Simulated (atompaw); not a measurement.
Reading a pseudo-wave (Pu (Z = 94))

Columns: radius, all-electron u(r) and pseudo u(r) of the 7p shell (level -7.47 eV) of plutonium in the configuration [Xe] 4f14 5d10 5f6 6s2 6p6 6d0 7s0.5 7p0; LDA (PW92), scalar-relativistic, PAW (atompaw) scheme, atompaw 4.2.0.5.

| r (bohr) | all-electron | pseudo |
| --- | --- | --- |
| 0.115 | 0.0759 | -0.0027 |
| 0.231 | -0.1006 | -0.0108 |
| 0.346 | -0.0401 | -0.0235 |
| 0.462 | 0.1069 | -0.0404 |
| 0.577 | 0.1615 | -0.0599 |
| 0.692 | 0.1181 | -0.0809 |
| 0.808 | 0.0231 | -0.1020 |
| 0.923 | -0.0797 | -0.1215 |
| 1.038 | -0.1666 | -0.1379 |
| 1.154 | -0.2278 | -0.1500 |
| 1.269 | -0.2606 | -0.1562 |
| 1.385 | -0.2684 | -0.1556 |
| 1.500 | -0.2553 | -0.1476 |
| 1.615 | -0.2261 | -0.1319 |
| 1.731 | -0.1848 | -0.1082 |
| 1.846 | -0.1357 | -0.0774 |
| 1.962 | -0.0810 | -0.0398 |
| 2.077 | -0.0243 | 0.0029 |
| 2.192 | 0.0332 | 0.0496 |
| 2.308 | 0.0904 | 0.0992 |
| 2.423 | 0.1453 | 0.1494 |
| 2.538 | 0.1974 | 0.1990 |
| 2.654 | 0.2467 | 0.2471 |
| 2.769 | 0.2919 | 0.2919 |
| 2.885 | 0.3335 | 0.3336 |
| 3.000 | 0.3708 | 0.3708 |

Q: How many radial nodes do the two functions have?

A: The all-electron 7p function has n − l − 1 = 5 (the table is too coarse to show those close to the nucleus); the pseudo-wave has 1, since 1 lower shell of the same l stays in the valence.

Q: Is the pseudo-wave norm-conserving?

A: No, it belongs to a PAW set: the norm inside the radius is not constrained, and the difference is carried by the augmentation charge.

Cost: the atompaw run behind this took 31 s on one thread (processor not recorded). Launch command: `atompaw < Pu.input > Pu.log`.
